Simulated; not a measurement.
`CC(C)(C)[CH2][AlH][Cl]` + `O[SiH3]` → `[SiH3]O[CH2][AlH][Cl]` + `CC(C)C`  (substitution at a C–C bond)

Gas-phase electronic energies from the program, PBE0-D4/def2-TZVP geometries. CCSD(T)/CBS adds triple-zeta CCSD(T) − MP2 to the extrapolated MP2 energy (def2 sets, frozen cores). DFT in def2-TZVPP. B3LYP here is the variant with VWN-RPA as its local correlation; programs differ in this. Each species was taken in one conformer, which may not be the lowest.

`CC(C)(C)[CH2][AlH][Cl]`:

Z-matrix (Å, degrees):
```
C
C 1 1.526
H 1 1.094 2 111.7
H 1 1.094 2 110.9 3 -120.1
H 1 1.093 2 110.8 3 120.1
C 2 1.528 1 109.3 3 60.5
C 2 1.527 1 109.2 3 179.9
C 2 1.540 1 110.0 3 -59.1
H 6 1.102 2 111.4 1 -56.3
H 6 1.094 2 111.3 1 -176.8
H 6 1.093 2 111.8 1 62.2
H 7 1.094 2 111.3 1 -58.3
H 7 1.093 2 110.7 1 61.7
H 7 1.093 2 111.0 1 -178.6
Al 8 1.953 2 111.9 1 72.4
H 8 1.097 2 109.8 1 -168.6
H 8 1.097 2 109.9 1 -52.2
Cl 15 2.109 8 118.2 2 122.7
H 15 1.581 8 126.6 2 -56.9
```

`O[SiH3]`:

```xyz
6

O    -0.529    0.693   -0.940
Si    0.004   -0.182    0.351
H     0.076    0.826   -1.670
H     0.382   -1.567   -0.042
H    -1.124   -0.221    1.309
H     1.190    0.451    0.992
```

`[SiH3]O[CH2][AlH][Cl]`:

```xyz
11

Si    1.108   -0.209    1.127
O    -0.160    0.809    1.184
C    -0.753    1.075   -0.114
Al   -0.851   -0.662   -1.095
Cl   -0.001   -0.778   -3.025
H     2.369    0.386    0.622
H     0.720   -1.248    0.065
H     1.297   -0.896    2.421
H    -1.744    1.498    0.076
H    -0.173    1.848   -0.631
H    -1.812   -1.825   -0.630
```

`CC(C)C`:

Cartesian coordinates in Å:
```
C 0.120 1.286 0.658
C -0.170 -0.170 0.325
C 1.115 -0.925 0.019
C -1.154 -0.279 -0.831
H -0.796 1.828 0.908
H 0.804 1.373 1.506
H 0.582 1.791 -0.196
H -0.632 -0.633 1.207
H 1.614 -0.498 -0.857
H 0.918 -1.979 -0.193
H 1.816 -0.876 0.857
H -1.390 -1.323 -1.057
H -0.735 0.170 -1.737
H -2.091 0.237 -0.608
```

```json
{"level": "PBE-D4", "ΔE (kJ/mol)": "53.3", "difference from CCSD(T)/CBS": "-14.6"}
{"level": "r2SCAN-D4", "ΔE (kJ/mol)": "57.4", "difference from CCSD(T)/CBS": "-10.5"}
{"level": "PBE0-D4", "ΔE (kJ/mol)": "58.6", "difference from CCSD(T)/CBS": "-9.3"}
{"level": "B3LYP-D4", "ΔE (kJ/mol)": "55.2", "difference from CCSD(T)/CBS": "-12.7"}
{"level": "ωB97X-V", "ΔE (kJ/mol)": "59.2", "difference from CCSD(T)/CBS": "-8.7"}
{"level": "ωB97M-V", "ΔE (kJ/mol)": "63.1", "difference from CCSD(T)/CBS": "-4.8"}
{"level": "B2PLYP", "ΔE (kJ/mol)": "57.4", "difference from CCSD(T)/CBS": "-10.5"}
{"level": "PBE", "ΔE (kJ/mol)": "48.0", "difference from CCSD(T)/CBS": "-19.9"}
{"level": "r2SCAN", "ΔE (kJ/mol)": "55.4", "difference from CCSD(T)/CBS": "-12.5"}
{"level": "PBE0", "ΔE (kJ/mol)": "53.8", "difference from CCSD(T)/CBS": "-14.1"}
{"level": "B3LYP", "ΔE (kJ/mol)": "47.2", "difference from CCSD(T)/CBS": "-20.7"}
{"level": "HF/def2-TZVPP", "ΔE (kJ/mol)": "53.4", "difference from CCSD(T)/CBS": "-14.5"}
{"level": "MP2/def2-TZVPP", "ΔE (kJ/mol)": "77.4", "difference from CCSD(T)/CBS": "9.5"}
{"level": "SCS-MP2/def2-TZVPP", "ΔE (kJ/mol)": "69.1", "difference from CCSD(T)/CBS": "1.2"}
{"level": "CCSD/def2-TZVPP", "ΔE (kJ/mol)": "65.9", "difference from CCSD(T)/CBS": "-2.0"}
{"level": "CCSD(T)/def2-TZVPP", "ΔE (kJ/mol)": "67.2", "difference from CCSD(T)/CBS": "-0.7"}
{"level": "HF/def2-QZVPP", "ΔE (kJ/mol)": "52.9", "difference from CCSD(T)/CBS": "-15.0"}
{"level": "MP2/def2-QZVPP", "ΔE (kJ/mol)": "77.5", "difference from CCSD(T)/CBS": "9.6"}
{"level": "SCS-MP2/def2-QZVPP", "ΔE (kJ/mol)": "69.4", "difference from CCSD(T)/CBS": "1.5"}
{"level": "HF/CBS(def2)", "ΔE (kJ/mol)": "52.8", "difference from CCSD(T)/CBS": "-15.1"}
{"level": "MP2/CBS(def2)", "ΔE (kJ/mol)": "78.0", "difference from CCSD(T)/CBS": "10.1"}
{"level": "CCSD/CBS(def2)", "ΔE (kJ/mol)": "66.5", "difference from CCSD(T)/CBS": "-1.4"}
{"level": "CCSD(T)/CBS", "ΔE (kJ/mol)": "67.9", "difference from CCSD(T)/CBS": "0"}
```

Largest T1 diagnostic among the species: 0.011.

From PBE to PBE0 (25 % exact exchange), in def2-TZVPP and without D4, ΔE moves by +5.8 kJ/mol. The D4 term adds +8.0 kJ/mol with B3LYP and +4.8 kJ/mol with PBE0; it sums over pairs of atoms, weighted by their polarisabilities, and B3LYP, whose exchange is more repulsive, gets the larger term. In def2-TZVPP, CCSD(T) changes the Hartree–Fock value by +13.8 kJ/mol (the triples alone add +1.3 kJ/mol) and MP2 changes it by +23.9 kJ/mol.

CCSD(T)/CBS has its own doubt, a few kJ/mol and more with outer-core shells, so smaller differences from it don't rank the levels.

Wall times of runs on species here (6 to 19 atoms): PBE-D4/def2-TZVPP single point (4 runs), 1.1 to 13 s each on 2 to 4 threads, plus one NVIDIA H100 GPU for one of the runs; r2SCAN-D4/def2-TZVPP single point (4 runs), 2 to 12 s each on 2 to 4 threads, plus one NVIDIA H100 GPU for one of the runs; B97M-V/def2-TZVPP single point (3 runs), 3.5 to 14 s each on 2 to 4 threads, plus one NVIDIA H100 GPU for one of the runs; wB97M-V/def2-TZVPP single point (4 runs), 3.9 to 16 s each on 2 to 4 threads, plus one NVIDIA H100 GPU for one of the runs; PBE0-D4/def2-TZVP relaxation (4 runs), 6 to 42 s each on 2 to 4 threads, plus one NVIDIA H100 GPU for one of the runs; PBE0-D4/def2-TZVP vibrational analysis (2 runs), 22 to 83 s each on 2 to 4 threads. They ran on Arm Neoverse V2 or Intel Xeon 6975P-C (where recorded). Some hosts and some GPUs were shared with other jobs. The program was a development build.
